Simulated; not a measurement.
Input:

Input:
```yaml
crystal:
  periodic: [false, false, false]
  atoms:
    - {symbol: B, position_ang: [-0.00000000, -0.00000000, -0.73975084]}
    - {symbol: O, position_ang: [0.00000000, 0.00000000, 0.46234428]}
basis:
  gaussian:
    orbitals: aug-cc-pVDZ
total_charge: 1
magnetization: {spin_polarized: false}
correlation: {method: ccsd_t, electrons: outside_noble_gas}
```

**Question.** Predict the final energy.

**Answer.** -99.32080 Eh (CCSD(T)/aug-cc-pVDZ). The basis has 46 functions.
